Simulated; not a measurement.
Results of a calculation; reference values are marked as such.
Species: neutral copernicium. Configuration: [Rn] 5f14 6d10 7s1.75 7p0.25 (fractional occupations, a model configuration).

Level of theory: scalar-relativistic Kohn-Sham, LDA (Slater exchange, Perdew-Wang correlation), spin-polarised, spherical densities, finite nucleus; open shells are filled with parallel spins first (spin-orbit coupling, left out, can overturn this in heavy ions); Fermi nuclear charge, rms radius 6.07 fm (estimated from 0.836 A^(1/3) + 0.57 fm) (a radial shooting solver on a logarithmic mesh with Libxc functionals).

Energy parts (eV):
part                       energy
total                 -1275856.05
kinetic                1687402.20
electron-nucleus      -3400129.11
Hartree                 454853.16
exchange-correlation    -17982.29

Orbitals (lengths in bohr, moments of r in powers of bohr; r(max) is where P^2 peaks):
orbital  occ.  eigenvalue (eV)      <r^2>    r(max)       <r>
1s up       1        -192009.0  0.0001408  0.005277  0.009816
1s down     1        -192009.0  0.0001408  0.005277  0.009816
2s up       1        -39081.68   0.002047   0.03432   0.04122
2s down     1        -39081.68   0.002047   0.03432   0.04122
2p up       3        -29383.03   0.002131   0.03186   0.04157
2p down     3        -29383.02   0.002131   0.03186   0.04157
3s up       1        -10467.39    0.01333   0.09941    0.1076
3s down     1        -10467.39    0.01333   0.09941    0.1076
3p up       3        -7880.206    0.01601    0.1080    0.1173
3p down     3        -7880.204    0.01601    0.1080    0.1173
3d up       5        -6305.503    0.01369   0.08950    0.1083
3d down     5        -6305.501    0.01369   0.08950    0.1083
4s up       1        -2982.683    0.05955    0.2204    0.2296
4s down     1        -2982.679    0.05955    0.2204    0.2296
4p up       3        -2145.496    0.07552    0.2469    0.2579
4p down     3        -2145.492    0.07552    0.2469    0.2579
4d up       5        -1546.824    0.08148    0.2497    0.2664
4d down     5        -1546.820    0.08148    0.2497    0.2664
4f up       7        -990.4824    0.07364    0.2102    0.2528
4f down     7        -990.4789    0.07364    0.2102    0.2528
5s up       1        -769.7521     0.2293    0.4389    0.4528
5s down     1        -769.7469     0.2293    0.4389    0.4528
5p up       3        -490.3478     0.3087    0.5033    0.5245
5p down     3        -490.3415     0.3087    0.5033    0.5245
5d up       5        -272.4477     0.3971    0.5538    0.5922
5d down     5        -272.4395     0.3971    0.5538    0.5922
6s up       1        -136.8725     0.9565    0.8711    0.9267
6s down     1        -136.8597     0.9564    0.8711    0.9267
5f up       7         -73.4458     0.5858    0.6130    0.7096
5f down     7         -73.4354     0.5857    0.6130    0.7096
6p up       3         -62.2335      1.522     1.060     1.165
6p down     3         -62.2069      1.521     1.060     1.165
7s up       1         -10.2038      6.781     2.066     2.443
7s down  0.75         -10.0137      6.759     2.063     2.439
6d up       5          -9.0519      3.584     1.391     1.747
6d down     5          -8.9478      3.560     1.390     1.742
7p up    0.25          -1.4725      24.28     3.359     4.506
7p down     0          -1.2737      25.52     3.368     4.600

The highest occupied level is 7p up at -1.473 eV. The density falls to 0.001 e/bohr^3 at r = 4.36 bohr. Spin moment in Bohr magnetons: 0.5. The spin density at the nucleus is 423.6 e/bohr^3 (1s 1.2, 2s 0.4, 3s 0.1, 4s -0.1, 5s 0.0, 6s -0.4, 7s 422.3). The electron density at the nucleus is 4.034e+07 e/bohr^3 (large components only).

The calculation behind this needed 0.5 s on one thread (processor not recorded).
